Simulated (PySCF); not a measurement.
Al(H)2(Cl)(NH3) (AlClH5N), SMILES N.[AlH2][Cl] (of its parts, which are bonded in the computed structure), neutral, multiplicity 1.

The structure is a stationary point at ωB97X-D3(BJ)/def2-TZVP.

The numbers are results of TDDFT-ωB97X/def2-SVPD run with PySCF, not measurements.

Vertical excitations. Gas-phase values at a fixed geometry. State labels are in the subgroup Cs.

Problem. Estimate the UV-visible absorptions. (The exact figures need the calculation; the answer reports its results.)

Solution. 
```tsv
state	symmetry	energy (eV)	λ (nm)	f	main pairs
S1	A"	6.83	182	0.020	HOMO→LUMO 62 %, HOMO→LUMO+1 23 %
S2	A"	7.42	167	0.002	HOMO→LUMO+1 51 %, HOMO→LUMO+2 23 %, HOMO→LUMO 15 %
S3	A"	8.04	154	0.000	HOMO→LUMO+2 58 %, HOMO→LUMO+1 15 %, HOMO→LUMO 12 %
S4	A'	8.07	154	0.173	HOMO−1→LUMO 75 %
S5	A'	8.24	151	0.074	HOMO−1→LUMO+1 59 %, HOMO−3→LUMO 15 %
S6	A"	8.47	146	0.109	HOMO−2→LUMO 70 %
S7	A"	8.63	144	0.284	HOMO−2→LUMO+1 45 %, HOMO→LUMO+3 36 %
S8	A'	8.64	143	0.069	HOMO−3→LUMO 47 %, HOMO−1→LUMO+1 19 %, HOMO−3→LUMO+1 16 %
S9	A"	8.88	140	0.015	HOMO→LUMO+3 42 %, HOMO−2→LUMO+1 30 %
S10	A'	9.05	137	0.390	HOMO−3→LUMO+2 23 %, HOMO−3→LUMO+1 22 %, HOMO−1→LUMO+2 20 %, HOMO→LUMO+4 6 %
T1	A"	6.61	188	0	HOMO→LUMO 46 %, HOMO→LUMO+1 32 %, HOMO→LUMO+3 8 %
T2	A"	7.24	171	0	HOMO→LUMO+1 35 %, HOMO→LUMO+2 33 %, HOMO→LUMO 13 %
T3	A'	7.65	162	0	HOMO−1→LUMO 45 %, HOMO−1→LUMO+1 12 %, HOMO−3→LUMO 10 %
T4	A"	7.66	162	0	HOMO→LUMO 32 %, HOMO→LUMO+2 25 %, HOMO→LUMO+1 14 %, HOMO→LUMO+3 13 %
```
Triplets are in the Tamm–Dancoff approximation, which puts them higher than full response would, so one can lie above its singlet here.
